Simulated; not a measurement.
Born–Oppenheimer molecular dynamics of C₂H₁₀Ge (13 atoms, charge 0, multiplicity 1). It starts at the highest image of a converged band. Of that band: The profile has 2 maxima (images 1, 4) with wells between them (image 2): this band takes more than one step, which may be the mechanism or a detour left from its start path. Neighbouring images differ by up to 3.3 eV, so the band resolves the path poorly. A vibrational analysis at the climbing image gives one clearly imaginary mode, 1931i cm⁻¹: a first-order saddle point.

All numbers below come from RKS B3LYP-D4/def2-mTZVP.

```json
{
  "ensemble": "NVE (velocity Verlet)",
  "time step": "0.5 fs",
  "steps asked": "200",
  "starting velocities drawn for": "300 K",
  "seed": "4604"
}
```

First frame:

```xyz
13
Properties=species:S:1:pos:R:3
Ge -0.135 -0.768 0.039
C 0.559 0.925 1.486
H 0.614 -2.082 0.316
H -1.389 -0.780 1.006
C -0.887 -0.342 -1.724
H 1.146 0.408 0.342
H 1.554 -0.084 -0.623
H 1.459 1.550 1.528
H -0.308 1.575 1.375
H 0.496 0.345 2.404
H -1.017 0.738 -1.806
H -1.867 -0.813 -1.822
H -0.225 -0.672 -2.521
```

(1) How far do the bonds stretch over the last three quarters of this one trajectory? (Pairs bonded in most of those frames.)

Answers

(1) 
```tsv
bond	mean (Å)	spread (Å)	shortest	longest
Ge1–C2	2.029	0.198	1.76	2.32
Ge1–H3	1.554	0.010	1.53	1.57
Ge1–H4	1.558	0.032	1.51	1.61
Ge1–C5	1.994	0.027	1.95	2.03
C2–H8	1.093	0.017	1.07	1.13
C2–H9	1.092	0.017	1.06	1.13
C2–H10	1.092	0.025	1.05	1.14
C5–H11	1.093	0.010	1.07	1.12
C5–H12	1.090	0.008	1.08	1.11
C5–H13	1.093	0.017	1.06	1.13
H6–H7	0.760	0.075	0.65	0.86
```

Mean temperature of the second half: 2128 K. The conserved energy stayed within 0.45 meV per atom of its start (net change 0.19 meV per atom), so the integration is sound. The system heated up, since it started high on the potential surface and ran downhill. A run of 0.1 ps of so small a system gives no equilibrium averages. The orbitals stay closed-shell, which can raise the energy where a bond breaks towards radicals; this wasn't checked here.

Time of the run: 16 min on 2 threads of Arm Neoverse N1 (shared host), peak memory 0.23 GiB.
